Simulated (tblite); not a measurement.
C7H16P2.
Structure used (GFN2-xTB), in Å, numbered top down from 1:
```xyz
25
C7H16P2 angstrom
C     -0.5703   -2.4018    1.3279
C     -0.9054   -1.3625    0.5736
C     -1.8415   -1.4856   -0.5880
P     -0.1516    0.2564    1.0287
C     -1.5055    1.4221    0.4906
C     -1.1352    2.8660    0.8063
C      0.9718    0.4548   -0.4546
C      2.0917   -0.5752   -0.4213
P      3.1951   -0.4021   -1.9156
H     -0.9400   -3.3976    1.1362
H      0.0894   -2.2912    2.1731
H     -2.7799   -0.9755   -0.3733
H     -1.4152   -1.0442   -1.4877
H     -2.0583   -2.5335   -0.7865
H     -2.4030    1.1447    1.0512
H     -1.7118    1.3089   -0.5764
H     -0.2620    3.1772    0.2365
H     -0.9071    2.9756    1.8646
H     -1.9586    3.5343    0.5596
H      0.4000    0.3726   -1.3839
H      1.3949    1.4629   -0.4076
H      1.6697   -1.5854   -0.4401
H      2.6774   -0.4717    0.4953
H      3.8217    0.7696   -1.4902
H      4.2231   -1.1949   -1.4092
```

Level: GFN2-xTB in tblite, geometry and Hessian alike; calculated harmonic values, unscaled, isolated species. This tight-binding method is rough: wavenumbers can miss measured ones by several per cent, in bad cases by 10 to 20. Modes of hydrogen on phosphorus can be 10 to 20 % off. One conformer, not necessarily the lowest.

Harmonic wavenumbers (cm⁻¹): 26.8, 49.1, 62.6, 75.7, 116.7, 133.8, 165.2, 175.5, 197.2, 213.3, 245.0, 263.9, 299.0, 343.9, 387.6, 437.7, 630.1, 682.0, 689.5, 704.0, 712.4, 736.0, 768.7, 796.7, 848.1, 903.3, 932.2, 947.7, 987.6, 1000.9, 1013.0, 1030.9, 1064.6, 1069.4, 1073.4, 1143.0, 1166.9, 1197.8, 1226.7, 1234.0, 1252.5, 1260.0, 1390.3, 1409.9, 1410.9, 1438.6, 1446.0, 1451.3, 1480.4, 1483.4, 1498.5, 1502.0, 1678.0, 2260.6, 2335.4, 2920.2, 2934.0, 2939.3, 2943.0, 2946.8, 2951.6, 3003.0, 3012.9, 3015.9, 3025.2, 3026.8, 3033.9, 3075.7, 3107.3.

A = 1296, B = 672.0, C = 515.4 MHz; mass 162.073 u (most abundant isotopes); point group C1, symmetry number 1.

Question: Zero-point energy?

Answer: ½Σν̃ = 45493 cm⁻¹ = 130.07 kcal/mol.

Question: Entropy at 298.15 K, 1 bar (ideal gas, RRHO, classical rotation)?

Answer: Translation 41.18, rotation 30.95, vibration 46.13: S = 118.3 cal/(mol K).

Question: And Cp and H(298.15 K) − H(0)?

Answer: Cp = 49.92 cal/(mol K), of which vibrations give 41.97 (their classical limit is 69 R = 137.1); H(298.15 K) − H(0) = 9.17 kcal/mol without the zero-point energy, 6.80 from vibrations.

Question: How do the functions run with temperature in this model?

Answer: 
```csv
T (K),S (cal/(mol K)),Cp (cal/(mol K)),H − H(0) (kcal/mol),G − H(0) (kcal/mol),ln q(vib)
100,79.3,25.8,1.69,-6.24,3.48
200,101.0,37.7,4.88,-15.31,7.83
300,118.6,50.2,9.26,-26.31,11.81
500,149.9,73.5,21.73,-53.22,19.20
800,190.0,97.0,47.60,-104.40,29.43
1000,212.8,107.5,68.10,-144.73,35.69
```

q(vib) and H(0) count from the zero-point level.

Question: What must be added to the electronic energy to get the Gibbs energy at 298.15 K and 1 bar?

Answer: ZPE + [H(298.15 K) − H(0)] − T·S = 130.07 + 9.17 − 35.26 = 103.98 kcal/mol.

Question: Blend soft modes into free rotors: weight 1/[1 + (100 cm⁻¹/ν̃)⁴] for the oscillator and the rest for a rotor with moment μB/(μ + B), μ = h/(8π²ν), B = 10⁻⁴⁴ kg m². What vibrational entropy results?

Answer: 41.23 cal/(mol K) in place of 46.13, which changes −T·S at 298.15 K by +1.46 kcal/mol.

Hindered rotation and anharmonicity are outside this model. Other conformers, if any are populated, would add a mixing term that is left out. The structure is chiral; the term R ln 2 for an equal mix with its mirror image is left out.

The GFN2-xTB harmonic vibrations run behind this (25 atoms in its input) needed 1.2 s on one thread of Arm Neoverse V2. The host was shared with other jobs, which can slow a run.
